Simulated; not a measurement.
The structure below was handed to an optimiser as a first guess. Ge2H10Si2 (intended: SMILES [SiH3][SiH]([GeH3])[GeH3]), positions of Si1 and Ge3 exchanged.

```xyz
14

Si    -1.8817    -1.0606     0.1589
Si    -0.0309     0.2452     0.6194
Ge     0.0126     1.9779    -0.7858
Ge     1.8837    -1.0170     0.3293
H     -1.2085     2.7779    -0.6108
H      0.0809     1.4780    -2.1669
H      1.1940     2.8057    -0.5021
H     -0.0992     0.7315     2.0051
H     -3.1661    -0.2127     0.3421
H     -1.7958    -1.5653    -1.3039
H     -1.9093    -2.2712     1.1263
H      1.8518    -2.2276     1.2965
H      3.1263    -0.1398     0.6268
H      1.9420    -1.5219    -1.1349
```
Charge 0, spin multiplicity 1.

Where does a relaxation with PBE0/def2-TZVP, restricted take it?

After 6 energy evaluations the energy has fallen by 0.44 eV and it is the intended molecule with like atoms exchanged. The end point (Cs): minimum.

Final geometry:
Bond lengths (Å): Si1–Si2 2.339, Si1–H9 1.488, Si1–H10 1.488, Si1–H11 1.488, Si2–Ge3 2.384, Si2–Ge4 2.384, Si2–H8 1.492, Ge3–H5 1.539, Ge3–H6 1.538, Ge3–H7 1.538, Ge4–H12 1.539, Ge4–H13 1.538, Ge4–H14 1.538; angles (°): Si2–Si1–H9 110.7, Si2–Si1–H10 109.5, Si2–Si1–H11 110.7, H9–Si1–H10 108.6, H9–Si1–H11 108.7, H10–Si1–H11 108.6, Si1–Si2–Ge3 110.5, Si1–Si2–Ge4 110.5, Si1–Si2–H8 108.9, Ge3–Si2–Ge4 110.1, Ge3–Si2–H8 108.3, Ge4–Si2–H8 108.4, Si2–Ge3–H5 110.8, Si2–Ge3–H6 110.1, Si2–Ge3–H7 110.7, H5–Ge3–H6 108.4, H5–Ge3–H7 108.5, H6–Ge3–H7 108.3, Si2–Ge4–H12 110.8, Si2–Ge4–H13 110.7, Si2–Ge4–H14 110.1, H12–Ge4–H13 108.5, H12–Ge4–H14 108.4, H13–Ge4–H14 108.3.

Another start of this set ends 0.244 eV lower at this level ([SiH3][GeH]([SiH3])[GeH3]; Cs). Bonds are judged by distance (1.2 times the sum of covalent radii, 1.32 for bridging hydrogen, 1.5 where pieces are held stiffly; atoms across a flat four-ring of two O, N, S or halogen bridges, and doubly bridged s-block atoms, are not joined).

The first relaxation and Hessian took roughly 22 core-minutes.
